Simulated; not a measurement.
Results of a calculation; reference values are marked as such.
Po LXXXI, configuration [He] 2s2 (the NIST ground configuration). Code: a radial shooting solver on a logarithmic mesh with Libxc functionals. Model: Dirac Kohn-Sham, BLYP, spin-unpolarised, spherical densities, finite nucleus; Fermi nuclear charge, rms radius 5.5628 fm.

Unscreened Slater integrals over Kohn-Sham orbitals (hartree). Large and small components are both included. Empty in this configuration: 2p1/2.

F0(2s1/2,2s1/2): 14.608
F0(2s1/2,1s1/2): 21.272
G0(2s1/2,1s1/2): 2.7402
F0(2s1/2,2p1/2): 15.919
G1(2s1/2,2p1/2): 7.9390
F0(1s1/2,1s1/2): 61.697
F0(1s1/2,2p1/2): 25.249
G1(1s1/2,2p1/2): 4.2942
F0(2p1/2,2p1/2): 18.152

Time and hardware: the calculation behind this needed 0.03 s on one thread (processor not recorded).
